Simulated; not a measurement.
Results of a calculation; reference values are marked as such.
Si, configuration [Ne] 3s2 3p1 4s1 (not the ground configuration).

Level of theory: scalar-relativistic Kohn-Sham, PBEsol, spin-polarised, spherical densities, point nucleus; open shells are filled with parallel spins first (a radial shooting solver on a logarithmic mesh with Libxc functionals).

Energy parts (eV):
part                      energy
total                  -7868.079
kinetic                 7886.220
electron-nucleus      -18742.629
Hartree                 3531.464
exchange-correlation    -543.134

Orbitals (lengths in bohr, moments of r in powers of bohr; r(90%) holds 90 % of the orbital's charge):
\begin{tabular}{lrrrr}
orbital & occ. & eigenvalue (eV) & <r^4> & r(90%) \\ \hline
1s up & 1 & -1787.302 & 0.0007243 & 0.199 \\
1s down & 1 & -1787.195 & 0.0007241 & 0.199 \\
2s up & 1 & -143.9513 & 0.2775 & 0.896 \\
2s down & 1 & -143.8323 & 0.2765 & 0.896 \\
2p up & 3 & -100.2807 & 0.2987 & 0.904 \\
2p down & 3 & -100.1254 & 0.2968 & 0.903 \\
3s up & 1 & -14.9431 & 40.93 & 3.12 \\
3s down & 1 & -13.8043 & 41.78 & 3.14 \\
3p up & 1 & -7.6759 & 103.1 & 3.91 \\
3p down & 0 & -6.5646 & 109.3 & 4.00 \\
4s up & 1 & -1.9722 & 3496 & 9.49 \\
\end{tabular}

The highest occupied level is 4s up at -1.972 eV. The configuration is held as typed, so some empty levels lie below it. The density falls to 0.001 e/bohr^3 at r = 4.42 bohr.

The calculation behind this took 0.19 s of wall time on one thread (processor not recorded).
